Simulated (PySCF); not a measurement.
## Electric field gradients and quadrupole coupling constants

Compound: C6H7O3PS.
Z-matrix (Å and degrees, GFN2-xTB geometry), rows numbered from 1:
```
C 
O   1  1.4209
C   2  1.3373  1  117.12
O   3  1.2128  2  125.15  1     0.36
C   3  1.4541  2  113.11  1  -179.80
O   5  1.3425  3  122.17  2     0.22
C   6  1.3274  5  111.03  3   179.91
P   7  1.7147  6  117.22  5     0.01
C   5  1.3832  3  122.91  2  -179.86
S   9  1.7291  5  121.39  3     0.06
C  10  1.8248  9   98.72  5  -179.78
H   1  1.0911  2  108.85  3   108.91
H   1  1.0892  2  107.62  3  -131.98
H   1  1.0915  2  109.96  3   -11.44
H   7  1.0772  6  115.33  5  -179.98
H  11  1.0867 10  109.60  9    60.90
H  11  1.0867 10  109.58  9   -60.51
H  11  1.0848 10  106.71  9  -179.81
```

Field gradients from the PBE0/pcSseg-1 density (PySCF, non-relativistic), principal values in atomic units, ordered |Vxx| ≤ |Vyy| ≤ |Vzz|:

```json
{"atom": "O2", "Vxx": "-0.5298", "Vyy": "-1.2379", "Vzz": "1.7677"}
{"atom": "O4", "Vxx": "0.6920", "Vyy": "0.7540", "Vzz": "-1.4460"}
{"atom": "O6", "Vxx": "-0.6505", "Vyy": "-0.8026", "Vzz": "1.4532"}
{"atom": "S10", "Vxx": "0.3432", "Vyy": "2.3456", "Vzz": "-2.6888"}
```

Task: Find the asymmetry η = (Vxx − Vyy)/Vzz and the couplings χ = eQV/h (234.96 MHz × Q in barn × V in au), with Q(17O) = −0.0256 b, Q(33S) = −0.0678 b.

Result: 
```csv
atom,environment,nucleus,η,χzz (MHz),χxx (MHz),χyy (MHz)
O2,ester single-bonded oxygen,17O,0.40,-10.63,3.19,7.45
O4,ester carbonyl oxygen,17O,0.04,8.70,-4.16,-4.54
O6,furan-type oxygen,17O,0.10,-8.74,3.91,4.83
S10,sulfide sulfur,33S,0.74,42.83,-5.47,-37.37
```

The gradient is axial or nearly so (η below 0.05) at O4. The tensor is traceless: Vxx + Vyy + Vzz = 0.

Task: What is Vzz at O6 in SI units (1 au = 9.71736 × 10²¹ V/m²)?

Result: 1.4532 au = 14.121 × 10²¹ V/m².

Task: And the gradient at the other heavy atoms, for which no coupling is worked out here?

Result: 
```
atom                        environment  Vzz (au)     η
  C1                     methoxy carbon     0.497  0.14
  C3              ester carbonyl carbon    -0.333  0.97
  C5        substituted aromatic carbon     0.329  0.29
  C7  aromatic CH next to a ring oxygen    -0.370  0.25
  P8           phosphorus bonded to 2 C    -1.094  0.51
  C9        substituted aromatic carbon    -0.215  0.93
 C11                    S-methyl carbon     0.259  0.04
```

Were the hydrogens deuterons (Q(2H) = 0.00286 b), χzz would run from 194 kHz (H14) to 221 kHz (H15).

Geometry: GFN2-xTB, one conformer, isolated molecule. GFN2-xTB frequencies show an imaginary mode (43i cm⁻¹), so this geometry is no minimum at that level. GFN2-xTB bond lengths can be off by several hundredths of an ångström, more for odd bonds, and the gradients follow them. With a basis this small, the couplings can be 20 % off.

The PBE0/pcSseg-1 NMR shielding run behind this (18 atoms in its input) needed 3.1 min on one thread (processor not recorded).
